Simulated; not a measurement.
Reactions of Br3HOSi (`O[Si](Br)(Br)Br`).

Computed with an electronic-structure code on PBE0-D4/def2-TZVP structures; ΔE is electronic, products minus reactants. CCSD(T)/CBS is the MP2 limit (def2-TZVPP, def2-QZVPP) plus CCSD(T) − MP2 in def2-TZVPP, frozen cores. This one scheme is used for every species, atoms too. For atomizations the MP2-based limit and the directly extrapolated one differ by several kJ/mol either way, and by 10 to 25 for some Ge, Se and Sn compounds, so smaller differences from it don't rank the levels. Open shells (•) are unrestricted, without spin–orbit coupling. Spin–orbit coupling would lower the free atoms: a little for O, Si; clearly for Br. Bonds to Br are less sure, by a few kJ/mol each and by 10 to 20 or more in all where they break to atoms, as the def2 sets lack core-valence functions. Scalar relativity is left out up to krypton. One conformer a species, not always the lowest.

(1) Order these by ΔE at CCSD(T)/CBS, lowest first. (An estimate is asked.)
A. `O[Si](Br)(Br)Br` → Br• + `O[Si](Br)Br`•
B. `O[Si](Br)(Br)Br` + H₂ → `Br[SiH](Br)Br` + H₂O
C. `O[Si](Br)(Br)Br` + `CO[SiH](N)O` → `Br[SiH](Br)Br` + `CO[Si](N)(O)O`
D. `O[Si](Br)(Br)Br` + HCl → `Cl[Si](Br)(Br)Br` + H₂O
E. `O[Si](Br)(Br)Br` → 3 Br• + H• + O• + Si•
F. `O[Si](Br)(Br)Br` + `COB(N)F` → `O[Si](F)(Br)Br` + `COB(N)Br`

Largest T1 diagnostic: 0.012, for Si•.

## Answers

(1) C (-19.1 kJ/mol), F (-0.9 kJ/mol), D (+12.3 kJ/mol), B (+80.7 kJ/mol), A (+417.2 kJ/mol), E (+1998.8 kJ/mol).

Wall times of runs on species here (2 to 12 atoms): CCSD(T)/def2-QZVPP single point (4 runs), 0.15 to 24 s each on 2 threads, plus one NVIDIA H100 GPU for one of the runs; PBE0-D4/def2-TZVP vibrational analysis (9 runs), 0.15 s to 3.8 min each on 2 to 4 threads, plus one NVIDIA H100 GPU for one of the runs. They ran on various AMD EPYC, Arm Neoverse and Intel Xeon processors (where recorded). Some hosts and some GPUs were shared, and the program was a development build.
